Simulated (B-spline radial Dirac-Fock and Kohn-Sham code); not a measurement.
# Run log: Ra

ΔSCF core binding energies without Breit or QED terms, calculated with a radial atomic solver. Keys: rel is the Hamiltonian (dirac, or spin-free x2c and nr, where L3 and M5 stand for the whole 2p and 3d shells), method is hf or an exchange,correlation pair (spin-unpolarised, also for the hole states), nuc the nuclear model, radius_factor scales its radius, rmax is the box in bohr, h the logarithmic mesh step, order the B-spline order, points the quadrature points per cell, c_factor scales the speed of light, and damp, ndamp, maxit and tol steer the iteration. The run stops when the commutator error falls below 10·tol·max(1, Z/10), or the numerical noise floor, and the energy has settled to about 1e-8 Ha; the virial ratio is −V/T.

Input (task.json):

```json
{"items": [{"Z": 88, "q": 0, "cfg": [[1, 0, 2], [2, 0, 2], [2, 1, 6], [3, 0, 2], [3, 1, 6], [3, 2, 10], [4, 0, 2], [4, 1, 6], [4, 2, 10], [4, 3, 14], [5, 0, 2], [5, 1, 6], [5, 2, 10], [6, 0, 2], [6, 1, 6], [7, 0, 2]], "A": 226, "rrms": 5.7211, "do": "settings", "holes": ["K", "L3", "M5"],
  "settings": [{"rel": "dirac", "method": "hf", "nuc": "sphere", "radius_factor": 1.0, "rmax": 45.0, "h": 0.3, "order": 8, "points": 10, "c_factor": 1.0, "maxit": 60, "damp": 0.5, "ndamp": 3, "tol": 1e-08}]}]}
```

Command: `python xray2_run.py task.json out`

Ground-state iterations:

```
iter   energy (Ha)        error
   1   -25026.51474525  2.94e+00
   2   -25027.74761637  1.51e-01
   3   -25027.87557428  4.85e-02
   4   -25027.88208412  2.11e-02
   5   -25027.88317939  3.77e-03
   6   -25027.88327487  1.06e-03
   7   -25027.88328676  2.09e-04
   8   -25027.88328867  6.59e-05
   9   -25027.88328893  9.59e-06
  10   -25027.88328893  1.78e-06
  11   -25027.88328893  3.32e-07
```

The ground state converged in 11 iterations, with total energy -25027.88329 Ha, virial ratio 1.83615 and highest orbital energy -4.52 eV. ΔSCF binding energies: K (1s) 104546.4 eV, L3 (2p3/2) 15502.0 eV, M5 (3d5/2) 3119.9 eV.
